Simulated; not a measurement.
A set of 12 reactions (group exchange), with CCSD(T)/CBS values in kJ/mol:

```
                                                            reaction     ΔE
                           `N=COBN` + `C=CC=C` → `C=CC=CC=N` + `NBO`  -24.1
   `C[SiH2]C1C=N1` + `[F][SbH][SH]` → `C[SiH2][SbH][SH]` + `FC1C=N1`   61.2
                   `O=CC[SiH2]O` + `FCCl` → `O[SiH2]C(F)Cl` + `CC=O`   23.3
   `[SiH3]CC=S` + `O[SiH2]S[SiH3]` → `O[SiH2]S[SiH2][SiH3]` + `CC=S`   -0.6
              `[NH2][GeH2][NH2]` + CH₃OH → `[NH2][GeH2][CH2]O` + NH₃   24.3
              `[CH3][AlH][I]` + `C[SiH3]` → `[CH3][AlH][SiH2]C` + HI  170.4
      `C[S][Zn][NH2]` + `CC(C)C(C)C` → `C[S][Zn][CH](C)C` + `CC(C)N`   81.1
                     `O[Si](O)(O)F` + `C=C` → `C=C[Si](O)(O)F` + H₂O  105.0
           `CC/C=C/N` + `B[Si](F)(F)F` → `CB[Si](F)(F)F` + `C/C=C/N`  -54.8
        `[SiH3][Te]CCl` + `C[SiH2]C` → `C[SiH2]CCCl` + `[SiH3][TeH]`   -4.3
`C[CH](C)[AlH][Cl]` + `P[SiH2]CCl` → `P[SiH2][AlH][Cl]` + `CC(C)CCl`  -13.0
                    `[F][AlH][CH2]CCl` + CH₄ → `CCCCl` + `[F][AlH2]`   42.6
```

Program: an electronic-structure code. Geometries: PBE0-D4/def2-TZVP. ΔE: electronic, gas phase. CCSD(T)/CBS is the MP2 limit (def2-TZVPP, def2-QZVPP) plus CCSD(T) − MP2 in def2-TZVPP, frozen cores. This one scheme is used for every species. Double bonds are as drawn, so ΔE can hold a change between cis and trans. Functionals use def2-TZVPP. B3LYP here is the variant with VWN-RPA as its local correlation; programs differ in this. def2 core potentials past Kr. For Ge, I, Sb, Te outer-core shells are correlated without core-valence functions, which leaves a few kJ/mol of doubt a bond. Scalar relativity is left out up to krypton. Each species was taken in one conformer, which may not be the lowest.

Question: Give the mean, mean absolute and largest difference (level minus CCSD(T)/CBS, kJ/mol) for: r2SCAN-D4, B3LYP-D4, ωB97M-V, B2PLYP, PBE, r2SCAN, PBE0, SCS-MP2/def2-TZVPP, CCSD/def2-TZVPP, CCSD(T)/def2-TZVPP, MP2/def2-QZVPP, HF/CBS(def2), MP2/CBS(def2), CCSD/CBS(def2). (An estimate is asked.)

Answer: the program gave:
```tsv
level	mean	mean absolute	largest
r2SCAN-D4	-1.9	4.1	-10.2
B3LYP-D4	-1.6	3.4	-10.2
ωB97M-V	0.2	4.0	9.7
B2PLYP	0.7	3.2	-9.1
PBE	-7.1	8.1	-19.7
r2SCAN	-1.7	4.1	-10.4
PBE0	-5.6	6.4	-17.0
SCS-MP2/def2-TZVPP	2.5	3.8	9.0
CCSD/def2-TZVPP	-0.9	3.9	-9.0
CCSD(T)/def2-TZVPP	-1.4	3.0	-8.0
MP2/def2-QZVPP	3.3	4.2	12.9
HF/CBS(def2)	4.7	10.6	28.3
MP2/CBS(def2)	3.6	4.7	15.5
CCSD/CBS(def2)	0.4	1.4	3.6
```

The largest T1 diagnostic in the set is 0.016, for `CC=S` (customary mark 0.02).

CCSD(T)/CBS is a level of theory with its own doubt, and the functionals carry their triple-zeta basis error, so these figures describe this set and don't rank the functionals.

Wall-clock times of runs on species here (2 to 20 atoms): PBE0-D4/def2-TZVPP single point (48 runs), 0.2 to 6.5 s each on 2 to 4 threads, plus one NVIDIA H100 GPU for 2 of the runs; B97M-V/def2-TZVPP single point (40 runs), 0.55 to 17 s each on 2 to 4 threads, plus one NVIDIA H100 GPU for 2 of the runs; MP2/def2-QZVPP single point (35 runs), 7 to 47 s each on 2 to 4 threads, plus one NVIDIA H100 GPU for one of the runs; PBE0-D4/def2-TZVP vibrational analysis (39 runs), 0.8 s to 5 min each on 2 to 4 threads, plus one NVIDIA H100 GPU for one of the runs. They ran on various AMD EPYC, Arm Neoverse and Intel Xeon processors (where recorded). Some hosts and some GPUs were shared, so the times are rough. The program was a development build.
